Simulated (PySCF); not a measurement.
MCl for M along the alkali metals

PBE0 with triple-zeta basis sets in PySCF, for the lowest determinant that a PBE0 search found; no spin–orbit coupling. De refers to high-spin ground-configuration atoms. A positive dipole means M(−)Cl(+).

```tsv
M	basis	state (unpaired electrons)	Re (Å)	ωe (cm⁻¹)	De (eV)	μ (D)
Na	def2-TZVPP	singlet (closed shell)	2.358	365	4.03	-8.72
K	def2-TZVPP	singlet (closed shell)	2.684	277	4.21	-10.18
Rb	x2c-TZVPPall	singlet (closed shell)	2.773	237	4.28	-10.11
Cs	def2-TZVPP	singlet (closed shell)	2.910	215	4.38	-10.17
Fr	cc-pVTZ-X2C/cc-pVTZ-DK	singlet (closed shell)	2.966	203	4.25	-9.98
```

The shortest bond is that of NaCl (2.358 Å), the longest that of FrCl (2.966 Å).

The rows differ in basis set, which adds steps of its own.

Relativity is treated differently too: Na no relativity; K no relativity; Rb spin-free X2C; Cs scalar-relativistic core potentials; Fr spin-free X2C.

Down a group bonds as a rule get longer and wavenumbers fall, partly through the reduced mass; this series shows no clear exception.

These are scalar-relativistic numbers at best; spin–orbit coupling would shift them, the dissociation energy most.
